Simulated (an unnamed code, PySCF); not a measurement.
Constitutional and geometric isomers with formula C2H4OS. Isolated molecules, 0 K electronic values unless said otherwise. One relaxed conformer stands for each flexible species; it need not be the lowest. Strings in code marks are SMILES.

Quantity: electronic energy of isomers of C2H4OS relative to `CC(=O)S` (O–C–S–H torsion 0°), in kcal/mol. The restricted reference of `O/C=C/S` is unstable towards unrestricted orbitals.

Level 1: frozen-core CCSD(T)/cc-pVTZ // r2SCAN-D4/def2-TZVP (unnamed code)
Level 2: PBE-D3(BJ)/def2-TZVP // r2SCAN-D4/def2-TZVP (PySCF)
Level 3: B3LYP/6-311+G** // r2SCAN-D4/def2-TZVP (PySCF)
Level 4: PBE/6-31G* // r2SCAN-D4/def2-TZVP (PySCF)

```tsv
species	level 2	level 3	level 4
`COC=S` (C–O–C–S torsion 0°)	18.7	18.2	14.4
`C1OCS1`	37.9	39.3	35.0
`O/C=C\S` (H–O–C–C torsion 0°, C–C–S–H torsion -99°)	19.0	19.7	23.5
`O/C=C/S` (H–O–C–C torsion -180°, C–C–S–H torsion 0°)	26.6	26.3	32.0
`CC(O)=S` (S–C–O–H torsion 0°)	3.59	2.94	3.27
```

Question: What does level 1 give for each, and how far do the other levels lie from it on average?

Answer: 
- `COC=S` (C–O–C–S torsion 0°): 17.3
- `C1OCS1`: 35.5
- `O/C=C\S` (H–O–C–C torsion 0°, C–C–S–H torsion -99°): 17.7
- `O/C=C/S` (H–O–C–C torsion -180°, C–C–S–H torsion 0°): 24.9
- `CC(O)=S` (S–C–O–H torsion 0°): 2.16
Mean absolute difference from level 1, which has limits of its own, over these rows (drawn at random from the members that have all these levels): level 2 1.64 kcal/mol, level 3 1.78 kcal/mol, level 4 3.48 kcal/mol.
